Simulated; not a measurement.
Task: Db21+, 84 electrons, occupied as [Xe] 4f14 5d(3/2: 4, 5/2: 5) 5f(5/2: 5, 7/2: 0) 6s2 (not the ground configuration). Calculated with a radial shooting solver on a logarithmic mesh with Libxc functionals: Dirac Kohn-Sham, BLYP, spin-unpolarised, spherical densities, finite nucleus; Fermi nuclear charge, rms radius 5.96 fm (estimated from 0.836 A^(1/3) + 0.57 fm). Some entries of the table are withheld. Estimate them.

orbital  occ.  eigenvalue (eV)  <1/r> (bohr^-1)
1s1/2       2        -161587.7            159.1
2s1/2       2        -32239.54            41.68
2p1/2       2              (1)              (2)
2p3/2       4              (3)              (4)
3s1/2       2        -8838.627              (5)
3p1/2       2              (6)            14.82
3p3/2       4              (7)            10.75
3d3/2       4        -5909.231            10.65
3d5/2       6        -5577.076            9.964
4s1/2       2        -2777.551            6.371
4p1/2       2        -2568.940            6.277
4p3/2       4        -2066.212            4.886
4d3/2       4        -1739.106            4.719
4d5/2       6        -1652.510            4.475
4f5/2       6        -1222.638            4.254
4f7/2       8        -1197.763            4.163
5s1/2       2        -1021.925            2.966
5p1/2       2        -931.3351            2.867
5p3/2       4        -787.7053            2.350
5d3/2       4        -652.1569            2.175
5d5/2       5        -629.4651            2.085
6s1/2       2        -487.7896            1.520
5f5/2       5        -466.6112              (8)
5f7/2       0        -461.2884              (9)

Result: 
(1) 2p1/2 eigenvalue (eV): -31320.21
(2) 2p1/2 <1/r> (bohr^-1): 41.91
(3) 2p3/2 eigenvalue (eV): -23747.26
(4) 2p3/2 <1/r> (bohr^-1): 26.61
(5) 3s1/2 <1/r> (bohr^-1): 14.86
(6) 3p1/2 eigenvalue (eV): -8400.653
(7) 3p3/2 eigenvalue (eV): -6596.104
(8) 5f5/2 <1/r> (bohr^-1): 1.814
(9) 5f7/2 <1/r> (bohr^-1): 1.784

Cost: the run behind this took 0.23 s of wall time on one thread (processor not recorded).
